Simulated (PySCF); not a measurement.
Input for PySCF:
```python
from pyscf import gto, scf, dft

mol = gto.M(
    atom='''
Cl   -1.09131768   -1.27170277    0.02712071
C     0.00539435    0.01040993    0.30391846
Cl    1.64601907   -0.31080857   -0.05437815
Cl   -0.55660528    1.57883724   -0.08000789
''',
    basis='def2-svp',
    spin=1,
    verbose=3,
)

mf = dft.UKS(mol)
mf.xc = 'revpbe'
mf = mf.density_fit(auxbasis='def2-universal-jkfit')
mf.kernel()
```

Problem. Predict the <S^2> from DF-REVPBE/def2-SVP run with PySCF.

Solution. 0.752

Problem. Estimate the HOMO energy that DF-REVPBE/def2-SVP returns for this input.

Solution. -4.89 eV

These values belong to the state on which the SCF converged, which isn't shown to be the lowest.
